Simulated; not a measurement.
A nudged elastic band was laid between two geometries of BH4NO + H2S (10 atoms, charge 0, multiplicity 1).

All numbers below come from RKS B3LYP-D4/6-31G* in the program.

```
movable images  : 7
climbing image  : yes
spring          : 5.0 eV/Å²
optimiser       : quadratic models (default)
start path      : through a guess of the saddle point
force threshold : 0.03 eV/Å
iteration limit : 60
end points      : relaxed
```

First end point:

```xyz
10
Properties=species:S:1:pos:R:3
B 0.158 -0.676 0.394
N -0.054 -0.471 1.773
H -0.781 -0.944 2.288
H 0.622 0.010 2.352
O 1.241 -0.064 -0.189
H 1.265 -0.206 -1.143
H -0.616 -1.343 -0.236
S -0.278 2.951 0.316
H -1.306 3.635 0.862
H -0.538 1.830 1.024
```

Last end point:

```xyz
10
Properties=species:S:1:pos:R:3
B -0.058 0.382 0.241
N -0.162 -0.001 1.850
H -0.242 -1.014 1.971
H 0.695 0.309 2.312
O 1.134 -0.322 -0.111
H 1.388 -0.107 -1.017
H -1.121 0.045 -0.236
S 0.160 2.317 0.180
H -1.127 2.654 -0.051
H -0.953 0.458 2.300
```

Question: What changes between the two ends?

Answer: Bonds broken: S8–H10. Bonds formed: B1–S8, N2–H10. BH4NO + H2S becomes BH6NOS.

Question: Give the energies along the band, and the barrier.

Answer: The run converged. The highest image is number 4 of 0 to 8, 23.9 kcal/mol above the first end and 22.2 kcal/mol above the last; the last end lies 1.6 kcal/mol above the first. A vibrational analysis at the climbing image gives one clearly imaginary mode, 1012i cm⁻¹: a first-order saddle point. The orbitals stay closed-shell, which can raise the energy where a bond breaks towards radicals; this wasn't checked here.

```json
{"image": "0", "path coordinate (Å)": "0.00", "energy (kcal/mol)": "0.0", "S8–H10 (Å)": "1.35", "B1–S8 (Å)": "3.65", "N2–H10 (Å)": "2.47"}
{"image": "1", "path coordinate (Å)": "0.79", "energy (kcal/mol)": "0.2", "S8–H10 (Å)": "1.35", "B1–S8 (Å)": "3.73", "N2–H10 (Å)": "2.34"}
{"image": "2", "path coordinate (Å)": "1.57", "energy (kcal/mol)": "0.3", "S8–H10 (Å)": "1.36", "B1–S8 (Å)": "3.79", "N2–H10 (Å)": "2.31"}
{"image": "3", "path coordinate (Å)": "2.36", "energy (kcal/mol)": "2.5", "S8–H10 (Å)": "1.37", "B1–S8 (Å)": "3.25", "N2–H10 (Å)": "2.03"}
{"image": "4", "path coordinate (Å)": "3.14", "energy (kcal/mol)": "23.9", "S8–H10 (Å)": "1.76", "B1–S8 (Å)": "2.68", "N2–H10 (Å)": "1.22"}
{"image": "5", "path coordinate (Å)": "3.80", "energy (kcal/mol)": "9.6", "S8–H10 (Å)": "2.19", "B1–S8 (Å)": "2.13", "N2–H10 (Å)": "1.04"}
{"image": "6", "path coordinate (Å)": "4.46", "energy (kcal/mol)": "3.1", "S8–H10 (Å)": "2.68", "B1–S8 (Å)": "1.96", "N2–H10 (Å)": "1.02"}
{"image": "7", "path coordinate (Å)": "5.12", "energy (kcal/mol)": "2.1", "S8–H10 (Å)": "2.83", "B1–S8 (Å)": "1.95", "N2–H10 (Å)": "1.02"}
{"image": "8", "path coordinate (Å)": "5.77", "energy (kcal/mol)": "1.6", "S8–H10 (Å)": "3.03", "B1–S8 (Å)": "1.95", "N2–H10 (Å)": "1.02"}
```

Question: What is the geometry of the highest image?

Answer: 
```xyz
10
Properties=species:S:1:pos:R:3
B 0.063 -0.111 0.275
N -0.038 0.066 1.793
H -0.838 -0.368 2.250
H 0.825 -0.140 2.297
O 1.333 -0.332 -0.150
H 1.393 -0.368 -1.115
H -0.931 -0.350 -0.334
S -0.279 2.548 0.425
H -1.630 2.508 0.363
H -0.187 1.269 1.636
```

Question: What are the harmonic wavenumbers there?

Answer: 1012i, 134, 248, 287, 383, 403, 462, 537, 544, 832, 896, 937, 964, 1064, 1196, 1388, 1466, 1534, 1647, 2655, 2701, 3483, 3588, 3807 cm⁻¹.

The band took 14 iterations and about 4 core-minutes.

The run took 4 min on 1 thread of Intel(R) Xeon(R) Platinum 8488C (Sapphire Rapids), with other jobs on the host, peak memory 0.19 GiB.
